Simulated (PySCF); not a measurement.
C$_{4}$H$_{10}$Mg (SMILES C[C](C)(C)[MgH]), singlet, geometry from GFN2-xTB (such geometries of metal compounds can be far from the true shape).

Input for PySCF:
```python
from pyscf import gto, scf, mcscf
import numpy

mol = gto.Mole()
mol.atom = '''
    Mg   -1.46347584    0.86186879   -0.62739759
    H    -3.02521198    1.04155450   -0.01029108
    C     0.28880360   -0.09813528   -0.00010516
    C    -0.11974603   -1.56413774    0.14868407
    C     1.59854924   -0.02681716   -0.78300319
    C     0.51998520    0.46447130    1.40271126
    H     0.63120411   -2.13213709    0.71105727
    H    -0.23665819   -2.04060733   -0.82891213
    H    -1.07353768   -1.64272535    0.68763900
    H     1.48571326   -0.45111182   -1.78123634
    H     1.94292612    1.00318673   -0.88331563
    H     2.38421786   -0.59378922   -0.26486891
    H     0.87864515    1.49711483    1.35719019
    H    -0.41459733    0.44914211    1.97965250
    H     1.26345679   -0.12533961    1.95213448
'''
mol.basis = '6-31g'
mol.verbose = 4
mol.build()

mf = scf.RHF(mol)
mf.kernel()
mc = mcscf.CASSCF(mf, 4, 2)
mc.fix_spin_(ss=0.0)
mc = mc.newton()
mc.kernel()
occ = numpy.linalg.eigvalsh(mc.fcisolver.make_rdm1(mc.ci, mc.ncas, mc.nelecas))[::-1]
ss = mc.fcisolver.spin_square(mc.ci, mc.ncas, mc.nelecas)[0]
print('natural occupations', occ.round(4), ' <S^2>', round(ss, 4))
```

**Question.** Give the SCF-reference Mulliken (on the basis functions themselves) charges in atom order at the level PySCF with CASSCF(2,4)/6-31G.

**Answer.** Mg1 0.78, H2 -0.30, C3 -0.46, C4 -0.43, C5 -0.40, C6 -0.43, H7 0.14, H8 0.14, H9 0.14, H10 0.13, H11 0.13, H12 0.13, H13 0.14, H14 0.14, H15 0.14

**Question.** Predict the SCF-reference HOMO energy from CASSCF(2,4)/6-31G.

**Answer.** -8.28 eV

**Question.** Give the natural occupations of the active orbitals at the level CASSCF(2,4)/6-31G.

**Answer.** 1.96, 0.04, 0.00, 0.00. The last orbital is practically empty and adds almost no correlation, so the run has probably converged on a stationary point above the lowest CASSCF solution.

**Question.** What nuclear repulsion energy does CASSCF(2,4)/6-31G give?

**Answer.** 207.9049 Eh

**Question.** Give the total energy at the level CASSCF(2,4)/6-31G.

**Answer.** -356.7798 Eh, for the solution that this run reached. With one active orbital left practically empty, a lower CASSCF solution is likely; other starting orbitals would test this.
